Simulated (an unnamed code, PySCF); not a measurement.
This unnamed-code input computes a BLYP/def2-TZVPD energy:

Unnamed-code input:
```yaml
crystal:
  periodic: [false, false, false]
  atoms:
    - {symbol: C, position_ang: [-0.94461771, -1.03718180, -0.47476677]}
    - {symbol: C, position_ang: [0.28788757, -0.14705436, -0.42536713]}
    - {symbol: C, position_ang: [1.56564404, -0.89216934, -0.07854909]}
    - {symbol: C, position_ang: [0.10831591, 1.12344988, 0.59998701]}
    - {symbol: O, position_ang: [-1.05023253, 1.54357915, 0.61993745]}
    - {symbol: H, position_ang: [-1.03375640, -1.61152591, 0.45612227]}
    - {symbol: H, position_ang: [-1.83191448, -0.39926280, -0.54856229]}
    - {symbol: H, position_ang: [-0.94781209, -1.75645654, -1.30441772]}
    - {symbol: H, position_ang: [0.41731222, 0.35589477, -1.39677108]}
    - {symbol: H, position_ang: [1.84867874, -1.65530132, -0.81481442]}
    - {symbol: H, position_ang: [2.38701403, -0.17482177, 0.02710706]}
    - {symbol: H, position_ang: [1.45895947, -1.38942603, 0.89401246]}
basis:
  gaussian:
    orbitals: def2-TZVPD
hamiltonian:
  xc: {name: BLYP}
total_charge: -1
output: {forces: true}
```

### Question
Write an input for the same energy in PySCF and say what it gives.

### Answer

```python
from pyscf import gto, scf, dft

mol = gto.M(
    atom='''
    C    -0.94461771   -1.03718180   -0.47476677
    C     0.28788757   -0.14705436   -0.42536713
    C     1.56564404   -0.89216934   -0.07854909
    C     0.10831591    1.12344988    0.59998701
    O    -1.05023253    1.54357915    0.61993745
    H    -1.03375640   -1.61152591    0.45612227
    H    -1.83191448   -0.39926280   -0.54856229
    H    -0.94781209   -1.75645654   -1.30441772
    H     0.41731222    0.35589477   -1.39677108
    H     1.84867874   -1.65530132   -0.81481442
    H     2.38701403   -0.17482177    0.02710706
    H     1.45895947   -1.38942603    0.89401246
    ''',
    basis='def2-tzvpd',
    charge=-1,
    spin=0,
    verbose=4,
)

mf = dft.RKS(mol, xc='blyp').density_fit(auxbasis='def2-universal-jkfit')
mf.grids.level = 3
mf.conv_tol = 1e-9
mf.max_cycle = 100
mf.max_memory = 1500
mf.kernel()
if not mf.converged:
    mf = mf.newton()
    mf.kernel(mf.make_rdm1())
mf.analyze()
```
It gives -231.81791 Eh, and the unnamed code -231.81775 Eh, a difference of 0.16 mEh, from the treatment of integrals and grids.

It need not be the lowest isomer of its formula. Whether it binds its extra electron was not tested at this geometry.
